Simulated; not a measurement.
Start from `BOC(F)B[SiH3]` and change one atom or group to get `BOCF`.

PBE0-D4/def2-TZVP geometries, multiplicity 1. Each molecule was computed in one conformer, which needn't be the lowest.

```json
{"property": "size of the dipole moment (PBE/def2-TZVPP) / D", "`BOC(F)B[SiH3]`": "1.40"}
{"property": "size of the dipole moment (ωB97M-V/def2-TZVPP) / D", "`BOC(F)B[SiH3]`": "1.60"}
{"property": "HOMO–LUMO gap (B3LYP/def2-TZVPP) / eV", "`BOC(F)B[SiH3]`": "5.46"}
{"property": "HOMO energy (PBE/def2-TZVPP) / eV", "`BOC(F)B[SiH3]`": "-7.16"}
{"property": "HOMO energy (ωB97M-V/def2-TZVPP) / eV", "`BOC(F)B[SiH3]`": "-10.68"}
{"property": "HOMO–LUMO gap (PBE/def2-TZVPP) / eV", "`BOC(F)B[SiH3]`": "3.52"}
```

**Question.** Give the same properties after the change, and the shifts. (Estimate.)

**Answer.** Computed: 
| property | `BOCF` | shift |
| --- | --- | --- |
| size of the dipole moment (PBE/def2-TZVPP) / D | 1.59 | 0.19 |
| size of the dipole moment (ωB97M-V/def2-TZVPP) / D | 1.72 | 0.12 |
| HOMO–LUMO gap (B3LYP/def2-TZVPP) / eV | 7.84 | 2.38 |
| HOMO energy (PBE/def2-TZVPP) / eV | -7.55 | -0.39 |
| HOMO energy (ωB97M-V/def2-TZVPP) / eV | -11.46 | -0.78 |
| HOMO–LUMO gap (PBE/def2-TZVPP) / eV | 5.74 | 2.22 |

With PBE0 the HOMO falls by 0.62 eV and the LUMO rises by 1.83 eV, so the gap widens by about 2.45 eV. PBE moves the HOMO by -0.39 eV and ωB97M-V by -0.78 eV. Dipoles are sizes alone; their direction can turn.

B3LYP here is the variant with VWN-RPA as its local correlation; programs differ in this.

Positive LUMOs are unbound, so they and the gaps depend on the basis.

Wall times of runs on species here (8 to 13 atoms): PBE0-D4/def2-TZVPP single point (2 runs), 2.1 to 4.2 s each on 2 to 4 threads; B97M-V/def2-TZVPP single point, 7.5 s on 2 threads; wB97M-V/def2-TZVPP single point (2 runs), 8 to 16 s each on 2 to 4 threads; PBE0-D4/def2-TZVP relaxation (2 runs), 27 to 98 s each on 2 to 4 threads; PBE0-D4/def2-TZVP vibrational analysis, 76 s on 2 threads. The processor was Arm Neoverse V1. The hosts were shared, so the times are rough. The program was a development build.
